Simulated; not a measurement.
Input:

Input:
```yaml
crystal:
  periodic: [false, false, false]
  atoms:
    - {symbol: Ni, position_ang: [-0.00000000, -0.00000000, -0.05083923]}
    - {symbol: H, position_ang: [0.00000000, 0.00000000, 1.42349857]}
basis:
  gaussian:
    orbitals: def2-TZVPD
hamiltonian:
  xc: {name: wB97X}
total_charge: -1
magnetization: {spin_polarized: true, initial_magnetization: 2}
```

Question: Which total energy does the run end on?

Answer: -1508.91649 Eh (wB97X/def2-TZVPD). The basis has 57 functions.

This state (charge -1, triplet) is run at the relaxed geometry of the species with charge 0 and multiplicity 2.
